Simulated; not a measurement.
Au2+, configuration [Xe] 4f14 5d8 5f1 (not the ground configuration).

Calculated with a radial shooting solver on a logarithmic mesh with Libxc functionals: Dirac Kohn-Sham, PBE, spin-unpolarised, spherical densities, finite nucleus; open shells are shared between the two j in proportion to 2j + 1; Fermi nuclear charge, rms radius 5.4371 fm.

Energy parts (eV):
| part | energy |
|---|---|
| total | -518151.79 |
| kinetic | 594864.12 |
| electron-nucleus | -1302473.04 |
| Hartree | 199371.79 |
| exchange-correlation | -9914.66 |

Orbitals (lengths in bohr, moments of r in powers of bohr; r(max) is where P^2 peaks):
orbital,occ.,eigenvalue (eV),<r>,r(max),<r^2>,<r^4>,small-component weight
1s1/2,2,-80640.48,0.01687,0.01042,0.0003934,4.252e-07,9.00e-02
2s1/2,2,-14243.08,0.07047,0.06039,0.005940,0.00006192,2.06e-02
2p1/2,2,-13663.73,0.05798,0.04446,0.004202,0.00003677,2.07e-02
2p3/2,4,-11828.26,0.06653,0.05184,0.005390,0.00005698,1.84e-02
3s1/2,2,-3384.920,0.1833,0.1699,0.03857,0.002252,6.88e-03
3p1/2,2,-3123.442,0.1736,0.1586,0.03516,0.001963,6.83e-03
3p3/2,4,-2718.409,0.1893,0.1735,0.04158,0.002710,6.17e-03
3d3/2,4,-2282.747,0.1648,0.1352,0.03190,0.001799,6.05e-03
3d5/2,6,-2195.686,0.1696,0.1393,0.03364,0.001982,5.87e-03
4s1/2,2,-758.6814,0.4070,0.3832,0.1871,0.05064,2.33e-03
4p1/2,2,-646.9643,0.4094,0.3814,0.1909,0.05406,2.24e-03
4p3/2,4,-549.8363,0.4434,0.4122,0.2235,0.07400,1.98e-03
4d3/2,4,-366.6882,0.4519,0.4052,0.2362,0.08863,1.78e-03
4d5/2,6,-348.5962,0.4630,0.4147,0.2478,0.09750,1.71e-03
5s1/2,2,-138.3974,0.9249,0.8486,0.9594,1.333,5.89e-04
4f5/2,6,-113.7499,0.4948,0.3733,0.2967,0.1804,1.34e-03
4f7/2,8,-109.9353,0.5018,0.3779,0.3051,0.1912,1.31e-03
5p1/2,2,-101.9886,0.9969,0.8961,1.122,1.879,5.06e-04
5p3/2,4,-85.2292,1.091,0.9749,1.343,2.704,4.30e-04
5d3/2,3.2,-35.8821,1.413,1.166,2.312,9.036,2.57e-04
5d5/2,4.8,-34.0389,1.458,1.201,2.465,10.30,2.41e-04
5f5/2,0.428571,-6.3623,5.263,4.804,31.67,1584,1.32e-05
5f7/2,0.571429,-6.3549,5.276,4.814,31.80,1595,1.31e-05

The highest occupied level is 5f7/2 at -6.355 eV. The density falls to 0.001 e/bohr^3 at r = 4.10 bohr.

Timing: the calculation behind this took 0.19 s of wall time on one thread of Intel Xeon Platinum 8559C. The host was shared with other jobs.
